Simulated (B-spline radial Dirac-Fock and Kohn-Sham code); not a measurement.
EELS cross sections of the Ac N1 edge

System: the Ac atom, configuration 1s2 2s2 2p6 3s2 3p6 3d10 4s2 4p6 4d10 4f14 5s2 5p6 5d10 6s2 6p6 6d1 7s2. These are calculated numbers from a B-spline atomic structure program; the model is the first Born approximation with generalised oscillator strengths from a Dirac-Hartree-Slater potential (longitudinal and transverse terms; continuum final states only, so no white lines or fine structure). The edge is taken at 1269.0 eV (tabulated value).

Input file task.json (cfg lists n, l and occupation; rrms is the nuclear radius in fm):

```json
{"items": [{
  "Z": 89,
  "q": 0,
  "cfg": [[1, 0, 2], [2, 0, 2], [2, 1, 6], [3, 0, 2], [3, 1, 6], [3, 2, 10], [4, 0, 2], [4, 1, 6], [4, 2, 10], [4, 3, 14], [5, 0, 2], [5, 1, 6], [5, 2, 10], [6, 0, 2], [6, 1, 6], [6, 2, 1], [7, 0, 2]],
  "A": 227,
  "rrms": 5.6697,
  "do": "eels",
  "beams": [[60, 5], [60, 20], [80, 5], [80, 10], [100, 10], [100, 20], [120, 50], [120, 100], [200, 5], [200, 10], [200, 20], [200, 50], [300, 10], [300, 20]],
  "edges": {"N1": 1269.0}
}]}
```

Command: `python xray2_run.py task.json out`

Generalised oscillator strength df/dE of the whole subshell in 10⁻³ per eV, against momentum transfer:

```tsv
q (1/a₀)	1 eV above	40 eV above	65 eV above	150 eV above
0.0400	0.311	0.284	0.275	0.262
0.0527	0.311	0.284	0.275	0.262
0.0695	0.311	0.284	0.275	0.262
0.0916	0.311	0.284	0.275	0.262
0.121	0.311	0.284	0.275	0.262
0.159	0.311	0.284	0.275	0.262
0.210	0.311	0.284	0.276	0.262
0.277	0.311	0.284	0.276	0.262
0.365	0.311	0.284	0.276	0.262
0.481	0.311	0.284	0.277	0.263
0.634	0.311	0.285	0.278	0.263
0.836	0.312	0.286	0.279	0.265
1.10	0.312	0.288	0.282	0.267
1.45	0.312	0.291	0.285	0.271
1.91	0.312	0.296	0.292	0.279
2.52	0.311	0.305	0.302	0.292
3.33	0.307	0.316	0.317	0.317
4.39	0.307	0.328	0.335	0.359
5.78	0.331	0.341	0.356	0.422
7.62	0.382	0.366	0.383	0.480
10.0	0.333	0.353	0.362	0.439
13.2	0.131	0.194	0.197	0.229
17.5	0.0130	0.0334	0.0338	0.0394
23.0	0.000669	0.000691	0.000707	0.000780
30.3	0.000987	0.00185	0.00185	0.00193
40.0	0.000162	0.000279	0.000283	0.000306
```

As q goes to zero the values tend to the optical oscillator strength. At 150 eV above the edge the largest value on this grid is at q = 7.62 per a₀; a free electron at rest would take up the loss of 1419 eV at q = 10.2 per a₀, where the Bethe ridge forms once the loss is well above the edge energy.
